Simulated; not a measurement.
The gradient vanishes at this geometry of ZrI4.

```xyz
5

Zr     0.0000     0.0000     0.0000
I      2.7598     0.0000     0.0000
I      0.0000     2.7598     0.0000
I     -2.7598     0.0000     0.0000
I      0.0000    -2.7598     0.0000
```
Charge 0, spin multiplicity 1.

Q: Is this stationary point a minimum or a saddle point for PBE-D3(BJ)/def2-TZVP with def2 ECPs, restricted? Give the evidence from the Hessian.

A: First-order saddle, 48i cm⁻¹. Harmonic wavenumbers (cm⁻¹): 48i, 25, 66, 66, 80, 127, 152, 238, 238. The lowest imaginary mode moves mainly I2, I3, I4, I5. Stepping along it and relaxing lowers the energy by 45.0 kcal/mol: the bonds are kept, in a shape that is tetrahedral (that point against this one: I–Zr 2.69 against 2.76 Å; sorted bond angles differing by up to 71°), and the point group is then Td (minimum). The finite-difference Hessian keeps the D3 coordination weights fixed.
